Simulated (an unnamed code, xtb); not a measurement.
# A geometry optimisation of C5H7BO with r2SCAN-D4/def2-SVP

The starting geometry of this gas-phase singlet was built from a drawn formula by distance geometry and a force field; its bonds are those of `B[C@@H]1C=CC(O)=C1`.

```xyz
14

C    -0.9904   -0.3926   -1.4433
C    -1.5840   -0.8621   -0.1611
C    -1.1957   -0.1211    0.8708
C    -0.2815    0.8832    0.3484
C    -0.1074    0.7939   -0.9562
B    -2.0302    0.1349   -2.5550
O     0.3311    1.8119    1.1481
H    -2.9146    0.8027   -2.1040
H    -1.6951    0.3271   -3.6174
H    -0.3494   -1.1888   -1.8852
H    -2.2755   -1.6786   -0.0901
H    -1.5270   -0.2637    1.8691
H     0.2482    1.8406    2.1430
H     0.5651    1.3767   -1.5415
```

Q: Predict what it relaxes into with r2SCAN-D4/def2-SVP.

A: A new bond forms, giving a structure given below by its coordinates. Contacts that close: C5–B6 (2.59 → 1.72 Å).

The energy falls by 1.29 eV over 13 steps:

| step | E − E(last) (eV) |
| --- | --- |
| 1 | 1.294 |
| 2 | 0.656 |
| 4 | 0.321 |
| 5 | 0.193 |
| 6 | 0.090 |
| 8 | 0.016 |
| 9 | 0.001 |
| 10 | 0.000 |
| 12 | 0.000 |
| 13 | 0.000 |

Final geometry (Å):

```csv
atom,x (Å),y (Å),z (Å)
C,-0.8303,-0.7285,-1.4039
C,-1.4599,-1.0981,-0.1732
C,-1.2137,-0.1394,0.8056
C,-0.4110,0.8671,0.2155
C,-0.1537,0.5559,-1.1527
B,-1.6459,0.6354,-2.0002
O,0.0267,1.9885,0.7884
H,-2.6024,1.0203,-1.3754
H,-1.5434,0.8362,-3.1893
H,-0.5552,-1.4229,-2.1993
H,-2.1072,-1.9699,-0.0499
H,-1.6590,-0.0970,1.8021
H,-0.3247,2.0463,1.6883
H,0.6732,0.9702,-1.7302
```

From the same start GFN2-xTB reaches the same bonding as this run.

The end wasn't checked by frequencies. Run with the unnamed code, 34 s on 2 threads of Intel(R) Xeon(R) 6975P-C (Granite Rapids), with other jobs on the host.
